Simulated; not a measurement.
Values are calculated unless marked as measured or tabulated.
Bi2+, configuration [Hg] 6p1. Code: a radial shooting solver on a logarithmic mesh with Libxc functionals. Model: scalar-relativistic Kohn-Sham, exchange-only LDA, spin-polarised, spherical densities, finite nucleus; open shells are filled with parallel spins first (spin-orbit coupling, left out, can overturn this in heavy ions); Fermi nuclear charge, rms radius 5.5211 fm.

Normalised radial functions P(r) = r R(r), r in bohr:

r           5d up    6p up
0.002745   0.0002   0.0053
0.00433    0.0006   0.0109
0.006832   0.0020   0.0219
0.01078    0.0067   0.0417
0.01701    0.0207   0.0717
0.02662    0.0582   0.1019
0.042      0.1444   0.0982
0.06627    0.2818   0.0085
0.1046     0.3528  -0.1300
0.165      0.0951  -0.0906
0.2582    -0.4141   0.1670
0.4073    -0.3790   0.1129
0.6427     0.4800  -0.2939
1.014      1.0161  -0.1518
1.6        0.6885   0.4813
2.524      0.2123   0.6972
3.951      0.0258   0.3552
6.233      0.0007   0.0567

5d up: eigenvalue -43.149 eV, 2 radial nodes at r = 0.180, 0.511 bohr, <r> = 1.23 bohr, 90 % of the charge inside 1.86 bohr. 6p up: eigenvalue -18.862 eV, 4 radial nodes at r = 0.0681, 0.195, 0.463, 1.14 bohr, <r> = 2.64 bohr, 90 % of the charge inside 3.84 bohr.

The run behind this took 0.39 s on one thread of Arm Neoverse N1. The host was shared with other jobs, which can slow a run.
